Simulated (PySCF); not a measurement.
MNa anions for M along the halogens

MP2 with double-zeta basis sets in PySCF, for the lowest determinant that a PBE0 search found; no spin–orbit coupling. De refers to high-spin ground-configuration atoms (the charge goes to the atom of lower measured ionisation energy or higher electron affinity, which is not always the lowest computed limit).

```json
{"M": "F", "basis": "def2-SVPD", "reference, frozen orbitals": "UHF, 2", "charged atom": "F−", "state (unpaired electrons)": "doublet (σ ↑)", "Re (Å)": "2.048", "ωe (cm⁻¹)": "414", "De (eV)": "1.98"}
{"M": "Cl", "basis": "def2-SVPD", "reference, frozen orbitals": "UHF, 6", "charged atom": "Cl−", "state (unpaired electrons)": "doublet (σ ↑)", "Re (Å)": "2.561", "ωe (cm⁻¹)": "257", "De (eV)": "1.28"}
{"M": "Br", "basis": "aug-cc-pVDZ/aug-cc-pVDZ-PP", "reference, frozen orbitals": "UHF, 5", "charged atom": "Br−", "state (unpaired electrons)": "doublet (σ ↑)", "Re (Å)": "2.723", "ωe (cm⁻¹)": "199", "De (eV)": "1.14"}
{"M": "I", "basis": "aug-cc-pVDZ/aug-cc-pVDZ-PP", "reference, frozen orbitals": "UHF, 5", "charged atom": "I−", "state (unpaired electrons)": "doublet (σ ↑)", "Re (Å)": "2.996", "ωe (cm⁻¹)": "165", "De (eV)": "0.93"}
{"M": "At", "basis": "aug-cc-pVDZ/aug-cc-pVDZ-PP", "reference, frozen orbitals": "UHF, 5", "charged atom": "At−", "state (unpaired electrons)": "doublet (σ ↑)", "Re (Å)": "3.092", "ωe (cm⁻¹)": "152", "De (eV)": "n/a"}
```

The shortest bond is that of NaF⁻ (2.048 Å), the longest that of NaAt⁻ (3.092 Å).

The rows differ in basis set, which adds steps of its own.

Down a group the atoms grow and get heavier, so bonds lengthen and wavenumbers fall; this series shows no clear exception.

Correlated steps freeze the inner cores (2 to 6 orbitals); shallow outer-core shells are correlated. Correlated levels converge slowly with the basis: in double zeta they bind strong bonds too weakly, by up to about 1 eV, and carry superposition errors of some tenths. Spin–orbit coupling is left out. For an ion De counts to the pair picked by the measured ionisation energies or electron affinities, which need not be the lowest pair at this level. States were picked by a PBE0 search and need not be the measured ground states.
